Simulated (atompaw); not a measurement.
# Pseudopotential generation for barium (Ba): PAW (atompaw), PBE, scalar-relativistic.

The input file (atompaw 4.2.0.5):

```
Ba 56
GGA-PBE scalarrelativistic loggrid 2001 logderivrange -2 5 176
6 6 5 0 0 0
6 0 1.5
6 1 0
5 2 0
0 0 0
c
c
c
c
c
v
c
c
c
c
v
c
c
v
2
3.00 2.60 2.20 2.25
y
2.8
n
y
0.25
n
y
2.2
n
custom rrkj vanderbiltortho gaussian
bessel
3.00
3.00
3.00
3.00
3.00
3.00
PWSCFOUT
UPFDX 0.0125d0 UPFXMIN -7.d0 UPFZMESH 56.d0
END
```

Command:

```bash
atompaw < Ba.input > Ba.log
```

The program printed (summary file):

```
[... start of the log left out ...]
   Valence                  :     -395.22770294559854

 PAW parameters:
       lmax =            2
         rc =    3.0123612551233894
        irc =         1512
   rc_shape =    2.6166396948523389
    rc_vloc =    2.2127388376187196
    rc_core =    2.2577083718106872
   Vloc: truncated form - Vps(r)=A.sin(qr)/r for r<rc
   Projector type: RRKJ pseudization + Vanderbilt ortho.
   Gaussian compensation charge shape with gausstol =   1.0000E-04

 Number of basis functions     6
 No.   n  nodes  l      Energy         Cp coeff         Occ
  1    6    5    0   -0.3925586E+00  0.1520489E+01  0.1500000E+01
  2  999    6    0    0.2800000E+01  0.7996269E-02  0.0000000E+00
  3    6    4    1   -0.2238972E+00  0.8802904E+02  0.0000000E+00
  4  999    5    1    0.2500000E+00  0.2489925E+01  0.0000000E+00
  5    5    2    2   -0.3258761E+00 -0.9362041E+01  0.0000000E+00
  6  999    3    2    0.2200000E+01 -0.1371868E+00  0.0000000E+00

 Eigenvalues of overlap operator (in the basis of projectors):
    1       -1.88684427E+00
    2        3.02629521E-03
    3        5.92649314E-02
    4        5.95030393E-01
    5        2.60319606E+00
    6        5.90154647E+02

The overlap operator has at least one negative eigenvalue!
It might be not positive definite...
Program is stopping.
This probably means that your projectors are too similar
or that your PAW basis is incomplete.
Advice: try to change your input parameters (f.i. : reference energies).
```

The run stopped because the overlap operator built from these waves and projectors is not positive definite.

The run took about 3.1 s on one core of a shared server CPU.
